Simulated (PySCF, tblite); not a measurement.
Isomers of C3H13NOSi2. All values are computed: GFN2-xTB (tblite) harmonic vibrations without scaling, gas phase. The method is semi-empirical: single wavenumbers can be off by several per cent or more. Modes of hydrogen on silicon can be 10 to 20 % off. One conformer each.

Electronic energies: PBE0/pcSseg-1 single points on the GFN2-xTB geometries (PySCF, gas phase).

```csv
SMILES,"electronic energy, lowest = 0 (kJ/mol)"
CC(C)N[SiH2]O[SiH3],60.4
CCC[Si@H](N)O[SiH3],0.0
CC[Si@](C)(O)[SiH2]N,76.3
```

How do GFN2-xTB zero-point energies change the relative energies?

| SMILES | ZPE (kJ/mol) | of it from modes above 1550 cm⁻¹ | electronic (kJ/mol) | with ZPE, lowest = 0 (kJ/mol) | lowest mode (cm⁻¹) | rings |
| --- | --- | --- | --- | --- | --- | --- |
| CCC[Si@H](N)O[SiH3] | 408.4 | 220.9 | 0.0 | 0.0 | 19i | 0 |
| CC(C)N[SiH2]O[SiH3] | 403.2 | 214.0 | 60.4 | 55.2 | 16 | 0 |
| CC[Si@](C)(O)[SiH2]N | 414.1 | 233.4 | 76.3 | 82.0 | 20 | 0 |

The zero-point energies span 10.9 kJ/mol, from `CC(C)N[SiH2]O[SiH3]` to `CC[Si@](C)(O)[SiH2]N`. Slightly imaginary modes are left out of the zero-point energy: `CCC[Si@H](N)O[SiH3]` 18.8i cm⁻¹. The order is unchanged.

And how do the electronic energies of GFN2-xTB itself compare?

`CCC[Si@H](N)O[SiH3]` 52.6; `CC(C)N[SiH2]O[SiH3]` 0.0; `CC[Si@](C)(O)[SiH2]N` 278.5 kJ/mol, lowest = 0. Against the energies above, taken from the same isomer `CCC[Si@H](N)O[SiH3]`, the largest difference is 149.6 kJ/mol.

Wall time of the runs with 20 atoms in the input: PBE0/pcSseg-1 NMR shielding in PySCF (3 runs), 36 to 78 s each. They ran on one thread of various Arm Neoverse processors. The hosts were shared, so the times are rough.
